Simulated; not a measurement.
A set of 12 reactions (ligand exchange), with CCSD(T)/CBS values in kJ/mol:

```tsv
reaction	ΔE
`C=N[SiH2]NC` + `O[SiH3]` → `C=N[SiH2]O[SiH3]` + CH₃NH₂	-62.9
`O[B](O)[SbH2]` + `O[SiH3]` → `OB(O)O[SiH3]` + `[SbH3]`	-137.5
`C[CH2][Al]([NH2])[OH]` + NH₃ → `C[CH2][Al]([NH2])[NH2]` + H₂O	49.2
`N[SiH2][S][GeH2][NH2]` + `OBF` → `[NH2][GeH2][O]BF` + `N[SiH2]S`	23.0
`[F][Ge][F]` + CH₃OH → `C[O][Ge][F]` + H–F	16.6
`[NH2][Sn][F]` + H₂S → `[NH2][Sn][SH]` + H–F	4.9
`CO[SiH2]S[SiH3]` + H–F → `F[SiH2]S[SiH3]` + CH₃OH	-32.3
`[NH2][Ge]([NH2])([NH2])[F]` + NH₃ → `[NH2][Ge]([NH2])([NH2])[NH2]` + H–F	63.5
`B[CH2][GaH2]` + `C[SeH]` → `B[Se]C` + `[CH3][GaH2]`	-63.6
`C[Si](F)(Cl)[SeH]` + NH₃ → `C[Si](N)(F)Cl` + H₂Se	-5.3
`[SiH3]N1[SiH2]P1` + `[NH2][SnH]([OH])[F]` → `[NH2][SnH]([F])[O][SiH3]` + `N1[SiH2]P1`	-29.7
`[NH2][AlH][SiH]([SiH3])Cl` + CH₃OH → `CO[SiH]([SiH3])Cl` + `[NH2][AlH2]`	-92.1
```

Isolated molecules relaxed with PBE0-D4/def2-TZVP; ΔE leaves out vibrations. CBS: MP2 limit from def2 TZ/QZ plus the TZ coupled-cluster correction, frozen cores. This one scheme is used for every species. DFT in def2-TZVPP. B3LYP here is the variant with VWN-RPA as its local correlation; programs differ in this. Elements past krypton have def2 core potentials. For Ga, Ge, Sb, Se, Sn outer-core shells are correlated without core-valence functions, which leaves a few kJ/mol of doubt a bond. Scalar relativity is left out up to krypton. One conformer a species, not always the lowest.

Question: Give the mean, mean absolute and largest difference (level minus CCSD(T)/CBS, kJ/mol) for: PBE-D4, B3LYP-D4, ωB97X-V, ωB97M-V, PBE, B3LYP, SCS-MP2/def2-TZVPP, CCSD/def2-TZVPP, CCSD(T)/def2-TZVPP, HF/def2-QZVPP, MP2/def2-QZVPP, SCS-MP2/def2-QZVPP, MP2/CBS(def2), CCSD/CBS(def2). (Estimate.)

Answer: The calculation gave: 
```tsv
level	mean	mean absolute	largest
PBE-D4	6.2	6.7	21.4
B3LYP-D4	1.3	4.4	10.1
ωB97X-V	1.6	5.5	14.1
ωB97M-V	1.2	5.2	9.3
PBE	5.7	7.6	21.3
B3LYP	0.5	8.4	17.2
SCS-MP2/def2-TZVPP	-1.2	3.9	-11.6
CCSD/def2-TZVPP	-1.5	4.2	-10.8
CCSD(T)/def2-TZVPP	-0.6	1.8	-6.5
HF/def2-QZVPP	-5.6	17.9	-32.5
MP2/def2-QZVPP	-0.2	3.3	-9.0
SCS-MP2/def2-QZVPP	-0.9	3.3	-11.6
MP2/CBS(def2)	0.2	4.1	-8.0
CCSD/CBS(def2)	-0.9	2.5	-4.3
```

The largest T1 diagnostic in the set is 0.017, for `[NH2][Sn][F]` (customary mark 0.02).

CCSD(T)/CBS is a level of theory with its own doubt, and the functionals carry their triple-zeta basis error, so these figures describe this set and don't rank the functionals.

Wall-clock times of runs on species here (2 to 14 atoms): PBE-D4/def2-TZVPP single point (40 runs), 0.2 to 8.5 s each on 2 to 4 threads, plus one NVIDIA H100 GPU for 2 of the runs; wB97X-V/def2-TZVPP single point (40 runs), 0.4 to 18 s each on 2 to 4 threads, plus one NVIDIA H100 GPU for 2 of the runs; MP2/def2-QZVPP single point (28 runs), 3.8 to 46 s each on 2 to 4 threads, plus one NVIDIA H100 GPU for 3 of the runs; PBE0-D4/def2-TZVP vibrational analysis (36 runs), 0.8 s to 8.5 min each on 2 to 4 threads, plus one NVIDIA H100 GPU for one of the runs. They ran on various AMD EPYC, Arm Neoverse and Intel Xeon processors (where recorded). Some hosts and some GPUs were shared with other jobs. The program was a development build.
